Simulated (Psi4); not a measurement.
Cl4Ti, singlet, geometry from GFN2-xTB (such geometries of metal compounds can be far from the true shape).

Input for Psi4:
```
memory 2 GB

molecule mol {
0 1
  Ti   -0.000000   -0.000000   -0.000000
  Cl    1.685986   -0.532548   -1.153627
  Cl    0.612700    0.476490    1.963305
  Cl   -0.945935    1.675824   -0.868235
  Cl   -1.352752   -1.619767    0.058556
}

set basis aug-cc-pvdz
set reference rks

energy('pbe0')
print_variables()
```

**Question.** Give the nuclear repulsion energy at the level PBE0/aug-cc-pVDZ (Psi4).

**Answer.** 641.1431 Eh

**Question.** Give the dipole moment at the level PBE0/aug-cc-pVDZ.

**Answer.** 0.00 D

**Question.** What number of basis functions does PBE0/aug-cc-pVDZ give?

**Answer.** 167

**Question.** What total energy does PBE0/aug-cc-pVDZ give?

**Answer.** -2689.778185 Ha

**Question.** Roughly what does it cost on one core?

**Answer.** very roughly 27 core-seconds.
